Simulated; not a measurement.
Reactions of `C[CH2][InH][NH2]`.

Computed with an electronic-structure code on PBE0-D4/def2-TZVP structures; ΔE is electronic, products minus reactants. CBS: MP2 limit from def2 TZ/QZ plus the TZ coupled-cluster correction, frozen cores. This one scheme is used for every species, atoms too. No spin–orbit coupling; open shells (•) take unrestricted orbitals. Spin–orbit coupling would lower the free atoms: a little for F. Elements past krypton have def2 core potentials. For In outer-core shells are correlated without core-valence functions, so the limit isn't a true one: a few kJ/mol of doubt a bond, and 10 to 20 or more in all where bonds break to atoms. Scalar relativity is left out up to krypton. Each species was taken in one conformer, which may not be the lowest.

Order these by ΔE at CCSD(T)/CBS, lowest first. (An estimate is asked.)
A. `C[CH2][InH][NH2]` + `Cl[CH2][ZnH]` → `[NH2][InH][Cl]` + `CC[CH2][ZnH]`
B. `C[CH2][InH][NH2]` + `[SiH3]`• → `C[CH2][In][NH2]`• + SiH₄
C. `C[CH2][InH][NH2]` + F• → `C[CH2][In][NH2]`• + H–F
D. `C[CH2][InH][NH2]` + `[SiH3]SS` → `CCSS[SiH3]` + `[NH2][InH2]`
E. `C[CH2][InH][NH2]` + `C[SiH](O)F` → `CCO[SiH](C)F` + `[NH2][InH2]`
F. `C[CH2][InH][NH2]` + `[OH]`• → `C[CH2][In][NH2]`• + H₂O

C (-2.89 eV), F (-2.20 eV), A (-1.75 eV), B (-0.93 eV), D (+0.03 eV), E (+0.60 eV).

Largest T1 diagnostic: 0.017, for `C[CH2][In][NH2]`•.

Wall-clock times of runs on species here (2 to 15 atoms): PBE0-D4/def2-TZVP relaxation (15 runs), 0.76 to 98 s each on 2 to 4 threads, plus one NVIDIA H100 GPU for 2 of the runs; PBE0-D4/def2-TZVP vibrational analysis (12 runs), 0.8 s to 9.5 min each on 2 to 4 threads. They ran on various AMD EPYC, Arm Neoverse and Intel Xeon processors (where recorded). Some hosts and some GPUs were shared, so the times are rough. The program was a development build.
